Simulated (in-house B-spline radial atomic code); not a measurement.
Atomic self-consistent-field run: Cf III (Cf2+) (with a hole in an inner shell). Method: Dirac-Hartree-Fock, average of the jj configuration, Fermi nucleus of rms radius 5.84348 fm. Calculated with a B-spline radial code for spherical atoms.

In the input, a minus or plus after the letter marks the j = l - 1/2 or j = l + 1/2 subshell.

Command:
```bash
python run_scf.py task.json out
```
Settings (nuclear radius in fm, mass in u):
```
Z                98
configuration    1s2 2s2 2p6 3s2 3p6 3d10 4s2 4p6 4d10 4f14 5s2 5p6 5d-4 5d+5 5f10 6s2 6p6 7s1
hamiltonian      dirac
method           hf
spin_polarised   False
nucleus          fermi
rms_radius       5.84348
atomic_mass      251.07959
speed_of_light   137.035999084
```

Output (hartree, bohr):
```
 radial grid: 80 intervals, B-splines of order 8, outer radius 60 bohr

 iter        energy (Eh)    residual
    1      -33022.500085    2.27e+00
    2      -33041.061911    8.27e-01
    3      -33052.941639    2.05e-01
    4      -33053.903892    6.46e-02
    5      -33054.022783    2.33e-02
    6      -33054.035932    7.26e-03
    7      -33054.037167    1.94e-03
    8      -33054.037351    5.92e-04
    9      -33054.037362    5.32e-05
   10      -33054.037362    3.24e-06
   11      -33054.037362    2.98e-07

 total energy                    -33054.03736
 kinetic                           41926.9976
 electron-nucleus                 -86601.5592
 electron-electron                 11620.5243

 first-order corrections (not in the total)
   Gaunt                            53.0478
   retardation                      -5.5481
   frequency dependence             -1.3675
   self-energy                      44.8640
   Uehling                         -12.3896
   Wichmann-Kroll                    0.7057
   recoil                            0.0397

 orbital      occ     eigenvalue          <r>       <r^2>       <1/r>       r_max    small
 1s1/2      2.000     -4997.9873    0.0124004 0.000218054     137.731    0.007214  1.48e-01
 2s1/2      2.000      -964.7785    0.0511457  0.00317487     35.3558     0.04396  3.53e-02
 2p1/2      2.000      -931.5582    0.0410643  0.00215817     35.3195     0.03081  3.55e-02
 2p3/2      4.000      -737.8291    0.0521092  0.00331298     24.5179     0.04051  2.92e-02
 3s1/2      2.000      -252.4265     0.133489   0.0205692     12.7718      0.1245  1.22e-02
 3p1/2      2.000      -237.2589     0.125015   0.0183773     12.6758      0.1148  1.22e-02
 3p3/2      4.000      -191.4616     0.144715   0.0243888     9.81983      0.1339  1.04e-02
 3d3/2      4.000      -167.9499     0.124501   0.0182016     9.70253      0.1026  1.02e-02
 3d5/2      6.000      -159.0683     0.130222   0.0197858     9.16475      0.1075  9.78e-03
 4s1/2      2.000       -69.0749     0.288513   0.0940957     5.46718      0.2763  4.53e-03
 4p1/2      2.000       -62.0541     0.285928   0.0931753     5.35795      0.2718  4.43e-03
 4p3/2      4.000       -49.5860     0.322721    0.118351     4.40737      0.3074  3.77e-03
 4d3/2      4.000       -38.5027     0.317264    0.115949     4.22643      0.2945  3.54e-03
 4d5/2      6.000       -36.2359     0.328461    0.124071     4.03368      0.3048  3.37e-03
 4f5/2      6.000       -21.6316     0.312455    0.113527     3.78152      0.2559  3.01e-03
 4f7/2      8.000       -21.0153     0.317619     0.11714     3.71118      0.2603  2.94e-03
 5s1/2      2.000       -16.9900     0.592961    0.392901     2.44542      0.5661  1.51e-03
 5p1/2      2.000       -14.0724     0.612765     0.42153     2.33353       0.579  1.41e-03
 5p3/2      4.000       -10.8578     0.689055    0.532742     1.98239       0.649  1.17e-03
 5d3/2      4.000        -6.5189     0.758282    0.652967     1.76182      0.6903  9.59e-04
 5d5/2      5.000        -6.0228     0.785119    0.700139      1.6908      0.7135  9.06e-04
 5f5/2      4.286        -1.2556      1.07987     1.39856     1.21854      0.8493  5.03e-04
 5f7/2      5.714        -1.1503      1.12113     1.51591     1.17563       0.869  4.72e-04
 6s1/2      2.000        -3.2377      1.30478     1.90396     1.02923       1.192  3.71e-04
 6p1/2      2.000        -2.2618      1.43057     2.30065    0.930563       1.283  3.11e-04
 6p3/2      4.000        -1.6924      1.67221     3.14544     0.77149        1.48  2.24e-04
 7s1/2      1.000        -0.7135      3.31528     12.2125    0.377248       2.986  5.53e-05
```

Cost of the run: 2.1 s on 1 thread of Arm Neoverse V1, with other jobs on the host.

For the Dirac Hamiltonian the kinetic term is c α·p + (β - 1)c².
